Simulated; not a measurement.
Input (PBE/def2-TZVPD):

Input:
```yaml
crystal:
  periodic: [false, false, false]
  atoms:
    - {symbol: Ta, position_ang: [0.08181399, -0.11521912, 0.10963422]}
    - {symbol: O, position_ang: [1.06644190, 0.21311962, -1.26050969]}
    - {symbol: F, position_ang: [-1.61155074, 0.74511541, 0.23119774]}
basis:
  gaussian:
    orbitals: def2-TZVPD
hamiltonian:
  xc: {name: PBE}
total_charge: 1
magnetization: {spin_polarized: true, initial_magnetization: 1}
```

End of the output:

```
integrals: 0.04 GiB planned
747 factors; their error is unknown
mean field: 0.40 GiB planned
mean field evaluation 1: about -6271.1288 eV, gradient 1.0e2 eV
mean field evaluation 2: about -5729.8486 eV, gradient 2.9e2 eV
mean field evaluation 4: about -6251.5860 eV, gradient 1.3e2 eV
mean field evaluation 8: about -6307.2225 eV, gradient 1.5e0 eV
mean field evaluation 16: about -6307.2242 eV, gradient 6.4e-4 eV
mean field evaluation 32: about -6306.5040 eV, gradient 4.5e0 eV
mean field -6307.22422086 eV, -231.7862149265 hartree, gradient 1.2e-5 eV, S^2 0.756186; 4 other end points of the search recorded, 0 dependent functions left out
reference -6307.22427030 eV, -231.7862167433 hartree; 15, 14 occupied and 108, 109 virtual orbitals, 747 factors
Total energy: -6307.22427030 eV, -231.7862167433 hartree
```

This state (charge 1, doublet) is run at the relaxed geometry of the species with charge 0 and multiplicity 3.
